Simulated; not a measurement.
Results of a calculation; reference values are marked as such.
Question: Ionisation ladder of curium, from Cm44+ to Cm65+. Each ion is in the ground configuration listed by NIST, and IE = E(next ion) - E(this ion). Level of theory: non-relativistic Kohn-Sham, PBE, spin-polarised, spherical densities, point nucleus; open shells are filled with parallel spins first (spin-orbit coupling, left out, can overturn this in heavy ions); relativity is left out, which matters for an element this heavy (a radial shooting solver on a logarithmic mesh with Libxc functionals).

| species | configuration | IE, Delta-SCF (eV) | <r> HOMO (bohr) |
|---|---|---|---|
| Cm44+ | [Kr] 4d10 4f6 | 2212.9 | 0.288 |
| Cm45+ | [Kr] 4d10 4f5 | 2290.3 | 0.285 |
| Cm46+ | [Kr] 4d10 4f4 | ? | 0.283 |
| Cm47+ | [Kr] 4d10 4f3 | 2447.6 | 0.281 |
| Cm48+ | [Kr] 4d10 4f2 | ? | 0.279 |
| Cm49+ | [Kr] 4d10 4f1 | 2608.3 | 0.276 |
| Cm50+ | [Kr] 4d10 | 2989.9 | 0.303 |
| Cm51+ | [Kr] 4d9 | ? | 0.302 |
| Cm52+ | [Kr] 4d8 | 3138.2 | 0.300 |
| Cm53+ | [Kr] 4d7 | 3212.8 | 0.298 |
| Cm54+ | [Kr] 4d6 | 3287.6 | 0.297 |
| Cm55+ | [Kr] 4d5 | 3382.2 | 0.295 |
| Cm56+ | [Kr] 4d4 | 3459.3 | 0.294 |
| Cm57+ | [Kr] 4d3 | 3536.6 | 0.292 |
| Cm58+ | [Kr] 4d2 | 3614.2 | 0.291 |
| Cm59+ | [Kr] 4d1 | 3692.0 | 0.289 |
| Cm60+ | [Kr] | 3990.7 | 0.302 |
| Cm61+ | [Ar] 3d10 4s2 4p5 | 4063.9 | 0.301 |
| Cm62+ | [Ar] 3d10 4s2 4p4 | 4136.2 | 0.300 |
| Cm63+ | [Ar] 3d10 4s2 4p3 | 4229.8 | 0.299 |
| Cm64+ | [Ar] 3d10 4s2 4p2 | 4304.2 | 0.298 |
| Cm65+ | [Ar] 3d10 4s2 4p1 | ? | 0.297 |

Estimate the withheld Delta-SCF values.

Answer: Cm46+: 2368.5 eV (NIST 2320); Cm48+: 2527.6 eV (NIST 2490); Cm51+: 3063.9 eV (NIST 3050); Cm65+: 4377.7 eV (NIST 4880).

Cost: 23 timed runs behind this took 0.13 to 0.19 s of wall time each (median 0.14 s), on one thread (processor not recorded).
